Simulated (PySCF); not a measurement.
A GIAO shielding run with PySCF 2.14 (density fitting, non-relativistic, gas phase) on `C=C[SiH2]S[C@H](C)C=O`, C5H10OSSi:

```
$ OMP_NUM_THREADS=1 python probes_run.py task.json out

{"job": {"kind": "nmr", "xc": "PBE0", "basis": "pcSseg-1"}, "charge": 0, "multiplicity": 1}
C     -2.432343    -0.159172     0.950128
C     -2.216997    -0.550006    -0.298483
Si    -0.863306    -1.752289    -0.804611
S      0.826695    -0.569071    -1.506153
C      0.972267     0.671935    -0.143993
C      1.899592     1.796849    -0.549944
C      1.504702    -0.241941     0.906126
O      0.826390    -0.837002     1.705025
H     -3.204756     0.550321     1.207947
H     -1.839512    -0.532974     1.769262
H     -2.835563    -0.137589    -1.088918
H     -0.391345    -2.600206     0.278388
H     -1.199981    -2.477537    -2.022124
H     -0.032940     1.025003     0.094801
H      1.999901     2.507549     0.268475
H      1.501211     2.312747    -1.419827
H      2.881597     1.403740    -0.803099
H      2.595628    -0.404039     0.838678
```

Hardware: 1 thread of an Arm Neoverse N1, shared host. The job also computes population analyses, field gradients.

**Question.** How large is the calculation?

**Answer.** 78 electrons, 200 basis functions and 1082 auxiliary functions.

**Question.** How long does it take, and how much memory does it need?

**Answer.** 74 s of wall time, with 14 SCF cycles and 5 response iterations; peak memory 0.9 GiB. Times on a shared host scatter by some tens of per cent.
